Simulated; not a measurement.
The gradient vanishes at this geometry of [ClH2Si]+.

```xyz
4

Si    -0.1384     0.0006    -0.0019
Cl     1.8137    -0.0082     0.0255
H     -0.8317     1.2909    -0.0152
H     -0.8435    -1.2833    -0.0083
```
Charge +1, spin multiplicity 1.

### Question
Minimum or saddle, according to frozen-core CCSD(T)/def2-TZVP, restricted?

### Answer
Minimum. Harmonic wavenumbers (cm⁻¹): 626, 679, 712, 949, 2324, 2385. No other multiplicity that converged ends lower.
